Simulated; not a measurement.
Consider the ligand exchange at the Si–Cl bond: `C[SiH2]Cl` + `PS` → `C[SiH2]SP` + HCl.

Program: an electronic-structure code. Geometries: PBE0-D4/def2-TZVP. ΔE: electronic, gas phase. CCSD(T)/CBS is the MP2 limit (def2-TZVPP, def2-QZVPP) plus CCSD(T) − MP2 in def2-TZVPP, frozen cores. This one scheme is used for every species. DFT in def2-TZVPP. B3LYP here is the variant with VWN-RPA as its local correlation; programs differ in this. Each species was taken in one conformer, which may not be the lowest.

`C[SiH2]Cl`:

Cartesian coordinates in Å:
```
C -0.274 -0.275 0.933
Si 0.291 0.106 -0.794
Cl -0.337 1.996 -1.328
H 0.054 -1.277 1.222
H -1.363 -0.236 1.002
H 0.143 0.442 1.644
H -0.287 -0.843 -1.778
H 1.771 0.088 -0.900
```

`PS`:

Cartesian coordinates in Å:
```
P -0.193 0.461 -0.627
S 0.248 -0.511 1.200
H -0.971 -0.576 -1.204
H 0.979 0.074 -1.328
H -0.063 0.551 1.959
```

`C[SiH2]SP`:

Cartesian coordinates in Å:
```
C 1.034 -0.101 -1.761
Si -0.038 0.251 -0.277
S 0.311 -1.259 1.201
P -1.018 -0.603 2.714
H 0.797 -1.076 -2.191
H 2.092 -0.090 -1.489
H 0.871 0.660 -2.529
H 0.277 1.578 0.318
H -1.482 0.237 -0.635
H -0.672 0.777 2.735
H -2.173 -0.375 1.915
```

HCl:

```xyz
2

Cl   -0.280   -0.480   -0.316
H     0.280    0.480    0.316
```

Task: Is it downhill or uphill in electronic energy at CCSD(T)/CBS, and by how much? (Estimate.)

Result: the program gave: Uphill: ΔE = +36.3 kJ/mol.

Task: What do these levels give: LDA (SPW92), B3LYP-D4, BHLYP-D4, ωB97M-V, B2PLYP, BLYP, CCSD/def2-SVP, HF/def2-TZVPP, CCSD(T)/def2-TZVPP, HF/def2-QZVPP, MP2/def2-QZVPP, SCS-MP2/def2-QZVPP? (Estimate.)

Result: Computed: LDA (SPW92) 31.7, B3LYP-D4 38.0, BHLYP-D4 40.7, ωB97M-V 39.9, B2PLYP 42.9, BLYP 47.5, CCSD/def2-SVP 39.9, HF/def2-TZVPP 55.4, CCSD(T)/def2-TZVPP 35.9, HF/def2-QZVPP 56.1, MP2/def2-QZVPP 35.2, SCS-MP2/def2-QZVPP 39.5 kJ/mol.

Largest T1 diagnostic among the species: 0.012.

In def2-TZVPP, CCSD(T) changes the Hartree–Fock value by −19.5 kJ/mol (the triples alone add −3.5 kJ/mol) and MP2 changes it by −20.7 kJ/mol. The D4 term adds −9.5 kJ/mol with B3LYP and −5.3 kJ/mol with PBE0; it sums over pairs of atoms, weighted by their polarisabilities, and B3LYP, whose exchange is more repulsive, gets the larger term.

Wall times of runs on species here (2 to 11 atoms): CCSD(T)/def2-SVP single point (4 runs), 0.1 to 2.7 s each; BHLYP-D4/def2-TZVPP single point (4 runs), 0.25 to 3.2 s each; B97M-V/def2-TZVPP single point (4 runs), 0.7 to 9.5 s each; PBE0-D4/def2-TZVP relaxation (4 runs), 0.65 to 19 s each; MP2/def2-QZVPP single point (2 runs), 19 s each; PBE0-D4/def2-TZVP vibrational analysis (4 runs), 1.5 s to 1.8 min each. They ran on 2 to 4 threads of Arm Neoverse V1 or Arm Neoverse V2 (where recorded). Some hosts were shared with other jobs. The program was a development build.
